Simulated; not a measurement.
`F[CH2][GeH3]` + `NC[SiH3]` → `FCNC[SiH3]` + GeH₄  (substitution at a C–Ge bond)

Gas-phase electronic energies from the program, PBE0-D4/def2-TZVP geometries. CBS: MP2 limit from def2 TZ/QZ plus the TZ coupled-cluster correction, frozen cores. For Ge outer-core shells are correlated without core-valence functions, which leaves a few kJ/mol of doubt a bond. Scalar relativity is left out up to krypton. One conformer a species, not always the lowest.

```
             level  ΔE (kcal/mol)
     CCSD/def2-SVP           -8.6
SCS-MP2/def2-QZVPP           -3.3
```

Problem. What does CCSD(T)/CBS give? (An estimate is asked.)

Solution. The calculation gave: -3.2 kcal/mol. The listed levels differ from it by -5.4, -0.1 kcal/mol.

Largest T1 diagnostic among the species: 0.012.

At CCSD(T), def2-SVP lies −5.7 kcal/mol from the extrapolated value and def2-TZVPP −0.7 kcal/mol. Leaving LDA and LC-ωPBE aside and taking each functional with its dispersion term where it has one, the values, not all of them listed here, spread over 1.3 kcal/mol, from CAM-B3LYP-D4 to B2PLYP. LDA lies −3.4 kcal/mol from PBE without D4. In def2-TZVPP, CCSD(T) changes the Hartree–Fock value by +1.0 kcal/mol (the triples alone add −0.2 kcal/mol) and MP2 changes it by +1.2 kcal/mol.

CCSD(T)/CBS has its own doubt, a few kJ/mol and more with outer-core shells, so smaller differences from it don't rank the levels.

Wall-clock times of runs on species here (5 to 13 atoms): PBE0-D4/def2-TZVPP single point (4 runs), 0.7 to 2.8 s each; PBE0-D4/def2-TZVP vibrational analysis (4 runs), 17 s to 6.8 min each. They ran on 2 to 4 threads of Arm Neoverse V1 or Arm Neoverse V2 (where recorded). Some hosts were shared, so the times are rough. The program was a development build.
